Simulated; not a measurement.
Cr I, configuration [Ar] 3d5 4s1.

All-electron calculation, scalar-relativistic Kohn-Sham, LDA (Slater exchange, Perdew-Wang correlation), spin-unpolarised, spherical densities, finite nucleus; Fermi nuclear charge, rms radius 3.6452 fm. Program: a radial shooting solver on a logarithmic mesh with Libxc functionals.

Energy parts (Ry):
total: -2096.95701
kinetic: 2117.08291
electron-nucleus: -5008.48693
Hartree: 887.48800
exchange-correlation: -93.04098

Orbitals (lengths in bohr, moments of r in powers of bohr; r(max) is where P^2 peaks; r(90%) holds 90 % of the orbital's charge):
orbital	occ.	eigenvalue (Ry)	r(90%)	r(max)	<r^2>
1s	2	-431.1926	0.114	0.04169	0.005451
2s	2	-48.91048	0.456	0.2440	0.1021
2p	6	-41.18086	0.427	0.1977	0.08338
3s	2	-5.40653	1.36	0.7770	0.9446
3p	6	-3.33307	1.50	0.7971	1.108
3d	5	-0.22997	2.80	0.8350	3.289
4s	1	-0.30807	5.21	2.729	13.44
4p	0	-0.07929	8.00	3.867	30.52
5s	0	-0.00244	31.6	10.82	434.4

The highest occupied level is 3d at -3.129 eV. Summed over all electrons, <r^2> = 39.14 bohr^2, which gives a Langevin (diamagnetic) susceptibility term of -31 x 10^-6 cm^3/mol. The density falls to 0.001 e/bohr^3 at r = 4.48 bohr. For comparison, the ionisation energy in NIST's Atomic Spectra Database is 6.767 eV (measured). In exact Kohn-Sham theory the highest level is minus the ionisation energy, but local and semilocal functionals leave it too shallow, through self-interaction and a potential that decays too fast; potentials with the right tail come closer. The electron density at the nucleus is 1.144e+04 e/bohr^3 (large components only).

Beside tabulated values, note that spin-unpolarised runs miss the spin-polarisation part of the exchange energy of open shells.

The run behind this took 0.1 s of wall time on one thread (processor not recorded).
